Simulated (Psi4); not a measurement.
Psi4 was given this input:
```
memory 2 GB

molecule {
-1 1
C    -1.15412904   -0.13368505   -0.00475851
O    -0.72670803   -1.11946687    0.60148897
O     0.00963198    0.80173294   -0.46742437
C     1.28691312    0.41218812   -0.14832584
H     1.79443639    1.15884469    0.49102832
H     1.24026991   -0.54555805    0.40753573
H     1.90519756    0.25756633   -1.05257476
}

set {
  basis cc-pvdz
}

energy('pbe')
print_variables()
```

Task: Give the number of basis functions at the level PBE/cc-pVDZ (Psi4 1.11).

Result: 71

Task: Give the total energy at the level PBE/cc-pVDZ.

Result: -228.1769 Eh

A gas-phase anion may not be bound at this level; its values then depend on the basis.
